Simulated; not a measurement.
C₂H₆ClGa, charge +2, singlet, geometry from GFN2-xTB of the parent state (such geometries of metal compounds can be far from the true shape) (a state made from the parent by changing its charge); PBE/def2-SV(P).

Input for the program:
Input:
```yaml
crystal:
  periodic: [false, false, false]
  atoms:
    - {symbol: Ga, position_ang: [-0.11318702, 0.04469571, -0.08248336]}
    - {symbol: C, position_ang: [-1.92172568, -0.98294550, -0.55503717]}
    - {symbol: H, position_ang: [-1.85733445, -1.24248750, -1.61332384]}
    - {symbol: H, position_ang: [-2.74321140, -0.29652337, -0.34397420]}
    - {symbol: H, position_ang: [-1.91352618, -1.85857301, 0.09676954]}
    - {symbol: C, position_ang: [-0.37592146, 1.89024885, -1.11933910]}
    - {symbol: H, position_ang: [-0.66734654, 1.64329702, -2.14141930]}
    - {symbol: H, position_ang: [0.59865420, 2.37779450, -1.05496299]}
    - {symbol: H, position_ang: [-1.15677370, 2.43270961, -0.58316277]}
    - {symbol: Cl, position_ang: [1.47260108, -0.58150613, 1.07313619]}
basis:
  gaussian:
    orbitals: def2-SV_P_.json
hamiltonian:
  xc: pbe
total_charge: 2
```
The basis file holds def2-SV(P) in the JSON format of the Basis Set Exchange.

The log (banner, timings and long lists left out):

```
Functional definition: PBE
1166 factors; their error is unknown
mean field evaluation 1: about -66974.5020 eV, gradient 1.2e2 eV
mean field evaluation 2: about -66602.2516 eV, gradient 2.8e2 eV
mean field evaluation 4: about -67018.8025 eV, gradient 2.7e1 eV
mean field evaluation 8: about -67020.8977 eV, gradient 2.9e0 eV
mean field evaluation 16: about -67020.8760 eV, gradient 3.4e-4 eV
mean field evaluation 32: about -67020.8760 eV, gradient 4.3e-3 eV
mean field -67020.87601938 eV, -2462.9717653310 hartree, gradient 8.1e-6 eV, S^2 0.000000; 2 other end points of the search recorded, 0 dependent functions left out
reference -67020.87605399 eV, -2462.9717666026 hartree; 32, 32 occupied and 58, 58 virtual orbitals, 1166 factors
Total energy: -67020.87605399 eV, -2462.9717666026 hartree
```
